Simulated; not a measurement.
Values are calculated unless marked as measured or tabulated.
These are the eigenvalues of the occupied orbitals of an atom or ion with whole-number occupations (hartree). Code: a radial shooting solver on a logarithmic mesh with Libxc functionals. Model: scalar-relativistic Kohn-Sham, PBEsol, spin-polarised, spherical densities, finite nucleus; Fermi nuclear charge, rms radius of each element as measured or else 0.836 A^(1/3) + 0.57 fm.

| orbital | eigenvalue |
|---|---|
| 1s up | -3930.615 |
| 1s down | -3930.615 |
| 2s up | -725.8099 |
| 2s down | -725.8097 |
| 2p up | -609.9958 |
| 2p down | -609.9957 |
| 3s up | -181.0656 |
| 3s down | -181.0639 |
| 3p up | -148.6131 |
| 3p down | -148.6115 |
| 3d up | -118.9018 |
| 3d down | -118.9005 |
| 4s up | -45.04094 |
| 4s down | -45.03966 |
| 4p up | -34.41979 |
| 4p down | -34.41863 |
| 4d up | -23.20999 |
| 4d down | -23.20876 |
| 4f up | -11.14624 |
| 4f down | -11.14447 |
| 5s up | -9.73725 |
| 5s down | -9.73140 |
| 5p up | -6.53053 |
| 5p down | -6.52224 |
| 5d up | -3.04824 |
| 5d down | -3.03622 |
| 6s up | -1.63387 |
| 6s down | -1.61544 |
| 6p up | -0.90070 |
| 6p down | -0.87995 |
| 7s up | -0.31719 |
| 5f up | -0.15000 |

Which element is it, and in what charge state? The configuration may be excited. Open shells, if any, are filled with parallel spins first.

Answer. Z = 89, actinium, charge +1: Ac+ in [Rn] 5f1 7s1. The list shows which subshells hold electrons but not how many an open one holds; the 1s level, -3930.6 hartree, gives Z - s = 88.7 by -(Z - s)^2/2, which with screening and relativity narrows Z to a few neighbours, and the depths of the outer levels then fix element, charge and occupations together.

Cost: the run behind this needed 0.34 s (wall time) on one thread (processor not recorded).
